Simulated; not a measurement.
`C[SiH2]C(F)BF` + `N[SiH3]` → `FBN[SiH3]` + `C[SiH2]CF`  (ligand exchange at a B–C bond)

Gas-phase electronic energies from the program, PBE0-D4/def2-TZVP geometries. CCSD(T)/CBS adds triple-zeta CCSD(T) − MP2 to the extrapolated MP2 energy (def2 sets, frozen cores). This one scheme is used for every species. DFT in def2-TZVPP. B3LYP here is the variant with VWN-RPA as its local correlation; programs differ in this. Each species was taken in one conformer, which may not be the lowest.

`C[SiH2]C(F)BF`:

Cartesian coordinates in Å:
```
C 1.729 -0.516 -0.451
Si 0.535 -0.085 0.915
C -0.980 0.854 0.202
F -1.699 1.393 1.274
B -1.859 -0.068 -0.684
F -1.346 -0.518 -1.823
H 1.256 -1.150 -1.204
H 2.099 0.383 -0.948
H 2.589 -1.054 -0.045
H 1.150 0.818 1.922
H 0.050 -1.310 1.605
H -0.566 1.685 -0.388
H -2.958 -0.429 -0.377
```

`N[SiH3]`:

Z-matrix (Å, degrees):
```
Si
N 1 1.720
H 1 1.486 2 107.9
H 1 1.494 2 116.0 3 -120.3
H 1 1.486 2 107.9 3 119.4
H 2 1.007 1 119.6 3 -168.6
H 2 1.007 1 119.6 3 49.2
```

`FBN[SiH3]`:

Z-matrix (Å, degrees):
```
Si
N 1 1.749
H 1 1.483 2 111.0
H 1 1.485 2 106.5 3 119.3
H 1 1.483 2 111.0 3 -121.4
B 2 1.400 1 126.3 3 60.8
H 2 1.008 1 117.2 3 -119.3
F 6 1.338 2 118.2 1 -0.1
H 6 1.196 2 123.2 1 179.9
```

`C[SiH2]CF`:

Cartesian coordinates in Å:
```
C -0.584 1.452 -0.228
Si 0.171 -0.182 -0.720
C 0.488 -1.255 0.811
F -0.699 -1.443 1.519
H -0.813 2.059 -1.107
H 0.097 2.022 0.410
H -1.511 1.288 0.324
H -0.729 -0.922 -1.645
H 1.489 0.006 -1.390
H 1.211 -0.784 1.486
H 0.881 -2.241 0.540
```

```json
{"level": "PBE-D4", "ΔE (kcal/mol)": "-28.0", "difference from CCSD(T)/CBS": "1.4"}
{"level": "PBE0-D4", "ΔE (kcal/mol)": "-28.6", "difference from CCSD(T)/CBS": "0.8"}
{"level": "B3LYP-D4", "ΔE (kcal/mol)": "-29.5", "difference from CCSD(T)/CBS": "-0.1"}
{"level": "PBE0", "ΔE (kcal/mol)": "-28.9", "difference from CCSD(T)/CBS": "0.5"}
{"level": "HF/def2-TZVPP", "ΔE (kcal/mol)": "-31.6", "difference from CCSD(T)/CBS": "-2.2"}
{"level": "MP2/def2-TZVPP", "ΔE (kcal/mol)": "-30.0", "difference from CCSD(T)/CBS": "-0.6"}
{"level": "CCSD/def2-TZVPP", "ΔE (kcal/mol)": "-29.9", "difference from CCSD(T)/CBS": "-0.5"}
{"level": "CCSD(T)/def2-TZVPP", "ΔE (kcal/mol)": "-29.6", "difference from CCSD(T)/CBS": "-0.2"}
{"level": "MP2/def2-QZVPP", "ΔE (kcal/mol)": "-29.9", "difference from CCSD(T)/CBS": "-0.5"}
{"level": "CCSD/CBS(def2)", "ΔE (kcal/mol)": "-29.6", "difference from CCSD(T)/CBS": "-0.2"}
{"level": "CCSD(T)/CBS", "ΔE (kcal/mol)": "-29.4", "difference from CCSD(T)/CBS": "0"}
```

Largest T1 diagnostic among the species: 0.012.

In def2-TZVPP, CCSD(T) changes the Hartree–Fock value by +2.0 kcal/mol (the triples alone add +0.2 kcal/mol) and MP2 changes it by +1.7 kcal/mol.

CCSD(T)/CBS has its own doubt, a few kJ/mol and more with outer-core shells, so smaller differences from it don't rank the levels.

Wall times of runs on species here (7 to 13 atoms): PBE-D4/def2-TZVPP single point (4 runs), 0.65 to 4.8 s each on 2 to 4 threads, plus one NVIDIA H100 GPU for one of the runs; PBE0-D4/def2-TZVPP single point (4 runs), 0.6 to 6.5 s each on 2 to 4 threads, plus one NVIDIA H100 GPU for one of the runs; MP2/def2-QZVPP single point (3 runs), 12 to 37 s each on 2 threads, plus one NVIDIA H100 GPU for one of the runs; CCSD(T)/def2-TZVPP single point (4 runs), 3.6 s to 8.8 min each on 2 to 4 threads, plus one NVIDIA H100 GPU for one of the runs; CCSD(T)/def2-QZVPP single point, 49 s on 4 threads; PBE0-D4/def2-TZVP vibrational analysis (3 runs), 15 s to 3.1 min each on 2 to 4 threads. They ran on various AMD EPYC, Arm Neoverse and Intel Xeon processors. The hosts and some GPUs were shared, so the times are rough. The program was a development build.
